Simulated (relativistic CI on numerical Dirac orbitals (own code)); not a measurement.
Radial Dirac CI calculation of Lr⁵⁴⁺.

Command:

```sh
python run_levels.py task.json out
```

Input:

```
atom Lr  Z=103  charge=54  electrons=49
nucleus A=266  rms_radius_fm=7.7305
hamiltonian dirac-coulomb  breit=off  qed=on  c_scale=1
orbitals kli  potential=per-configuration
slater_scale 1
correlation none
mixing on
grid step=0.0125 r_max=2.7
scf mixing=0.4 start=green max_iterations=150 tolerance=2e-08 node_fill=0.01
configurations
  [Kr] 4d10 4f3
end
```

Output:

```
SCF 1: [Kr] 4d10 4f3
 iter      energy (Ha)   residual   last orbital (Ha)
    1    -35166.795599   9.20e+00   -196.97573
    2    -35491.245144   5.10e+00   -155.71311
    3    -35627.485060   2.77e-01   -113.95953
    4    -35628.005760   1.86e-01   -115.30454
    5    -35628.185251   5.28e-03   -113.90070
    6    -35628.185774   2.65e-04   -113.86821
    7    -35628.185761   8.19e-05   -113.86428
    8    -35628.185755   3.05e-06   -113.86501
    9    -35628.185755   1.42e-06   -113.86499
   10    -35628.185755   1.05e-09   -113.86498
orbital energies (Ha): 3d5/2 -276.1204  4s -168.5258  4p1/2 -161.5051  4p3/2 -142.6692  4d3/2 -131.7505  4d5/2 -128.2292  4f5/2 -114.9769  4f7/2 -113.8650
configuration averages (Ha): Dirac-Coulomb, Breit, QED
  4f3                         -35628.185755    0.000000   40.722310
levels: no., configuration, term, J, E (cm-1), weight
   1 4f3                    4I*  9/2              0.0  0.58
   2 4f3                    2D*  3/2          73835.5  0.44
   3 4f3                    4G*  5/2         121759.0  0.40
   4 4f3                    4I*  11/2        214603.9  0.86
   5 4f3                    2G*  9/2         252823.0  0.35
   6 4f3                    4F*  5/2         280384.1  0.63
   7 4f3                    4S*  3/2         282018.6  0.35
   8 4f3                    2K*  13/2        282762.0  0.57
   9 4f3                    2G*  7/2         284999.3  0.54
  10 4f3                    4G*  7/2         318753.7  0.58
  11 4f3                    2L*  15/2        319877.3  0.48
  12 4f3                    4D*  5/2         340143.1  0.38
  13 4f3                    4D*  1/2         340781.8  0.64
  14 4f3                    4D*  3/2         341675.7  0.42
lowest total energy -35589.682281 Ha
end: converged
```

Against the reference input this run has: node fill of the KLI weights 0.01, Breit term off, nuclear radius 7.7305 fm. The reference run ends at -35556.623341 Ha with Breit and QED terms. With a changed speed of light or nuclear radius the levels are not those of the real ion, and the QED model is not rescaled.
